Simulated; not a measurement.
Reactions of AlGaH6OSi (`[AlH2][O][GaH][SiH3]`).

Computed with an electronic-structure code on PBE0-D4/def2-TZVP structures; ΔE is electronic, products minus reactants. CBS: MP2 limit from def2 TZ/QZ plus the TZ coupled-cluster correction, frozen cores. This one scheme is used for every species. def2 core potentials past Kr. For Ga, Ge, Sb outer-core shells are correlated without core-valence functions, which leaves a few kJ/mol of doubt a bond. Scalar relativity is left out up to krypton. Each species was taken in one conformer, which may not be the lowest.

```csv
reaction,HF/CBS(def2) (kcal/mol),MP2/CBS(def2) (kcal/mol)
`[AlH2][O][GaH][SiH3]` + silanol → `[SiH3][O][GaH][SiH3]` + `[OH][AlH2]`,0.0,-1.4
`[AlH2][O][GaH][SiH3]` + `[SiH3]P` → `[SiH3][PH][GaH][SiH3]` + `[OH][AlH2]`,9.9,2.3
`[AlH2][O][GaH][SiH3]` + H₂ → `[AlH2][O][GaH2]` + SiH₄,-7.8,0.3
`[AlH2][O][GaH][SiH3]` + `N[SiH](N)N` → `N[SiH](N)N[SiH3]` + `[AlH2][O][GaH2]`,-12.1,-10.0
`[AlH2][O][GaH][SiH3]` + `OB(Cl)C=S` → `[AlH2][O][GaH][CH]=S` + `OB([SiH3])Cl`,12.1,13.1
`[AlH2][O][GaH][SiH3]` → `[AlH2][O][GaH2]` + `[SiH2]`,54.6,64.8
`[AlH2][O][GaH][SiH3]` + `[OH][Ga]([F])[F]` → `[F][Ga]([F])[O][SiH3]` + `[AlH2][O][GaH2]`,-26.5,-19.5
`[AlH2][O][GaH][SiH3]` + `P[O][SbH2]` → `[SiH3][GaH][O][SbH2]` + `[AlH2][O]P`,1.2,-0.1
`[AlH2][O][GaH][SiH3]` + `F[SiH]([SiH3])[GeH3]` → `F[SiH]([AlH2])[GeH3]` + `[SiH3][O][GaH][SiH3]`,11.1,13.3
`[AlH2][O][GaH][SiH3]` + HCl → `[SiH3][GaH][Cl]` + `[OH][AlH2]`,-13.3,-12.2
```

Give the CCSD(T)/CBS values in the same order. (Best estimate.)

The program gave: -1.4, 3.2, 0.1, -8.3, 13.1, 61.3, -18.0, -0.3, 12.7, -11.8 kcal/mol.

Largest T1 diagnostic: 0.016, for `[AlH2][O][GaH][CH]=S`.

Wall times of runs on species here (2 to 14 atoms): PBE0-D4/def2-TZVP relaxation (24 runs), 0.15 s to 3.7 min each; PBE0-D4/def2-TZVP vibrational analysis (23 runs), 0.15 s to 3.8 min each. They ran on 2 to 4 threads of various AMD EPYC, Arm Neoverse and Intel Xeon processors (where recorded). Some hosts were shared with other jobs. The program was a development build.
